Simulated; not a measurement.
Consider the redistribution: `O[SiH](O)[SiH](Cl)Cl` + `C[CH2][Al]([Cl])[Cl]` → `O[SiH](Cl)[SiH](Cl)Cl` + `C[CH2][Al]([OH])[Cl]`.

Gas-phase electronic energies from the program, PBE0-D4/def2-TZVP geometries. CBS: MP2 limit from def2 TZ/QZ plus the TZ coupled-cluster correction, frozen cores. Functionals use def2-TZVPP. B3LYP here is the variant with VWN-RPA as its local correlation; programs differ in this. One conformer a species, not always the lowest.

| level | ΔE (kcal/mol) |
| --- | --- |
| PBE-D4 | 5.0 |
| B3LYP-D4 | 5.8 |
| B2PLYP | 6.3 |
| PBE | 5.4 |
| PBE0 | 6.2 |
| SCS-MP2/def2-TZVPP | 6.2 |
| MP2/def2-QZVPP | 5.8 |
| SCS-MP2/def2-QZVPP | 6.1 |

**Question.** What does CCSD(T)/CBS give? (Best estimate.)

**Answer.** Computed: +6.2 kcal/mol. The listed levels differ from it by -1.2, -0.4, 0.1, -0.8, 0.0, 0.0, -0.4, -0.1 kcal/mol.

Largest T1 diagnostic among the species: 0.011.

From PBE to PBE0 (25 % exact exchange), in def2-TZVPP and without D4, ΔE moves by +0.9 kcal/mol. In def2-TZVPP, CCSD(T) changes the Hartree–Fock value by −2.4 kcal/mol (the triples alone add −0.3 kcal/mol) and MP2 changes it by −3.0 kcal/mol.

CCSD(T)/CBS has its own doubt, a few kJ/mol and more with outer-core shells, so smaller differences from it don't rank the levels.

Wall-clock times of runs on species here (9 to 11 atoms): PBE-D4/def2-TZVPP single point (4 runs), 2.1 to 3 s each on 2 to 4 threads, plus one NVIDIA H100 GPU for 2 of the runs; PBE0-D4/def2-TZVP vibrational analysis (2 runs), 2.5 to 3.2 min each on 4 threads. They ran on various AMD EPYC, Arm Neoverse and Intel Xeon processors. The hosts and some GPUs were shared, and the program was a development build.
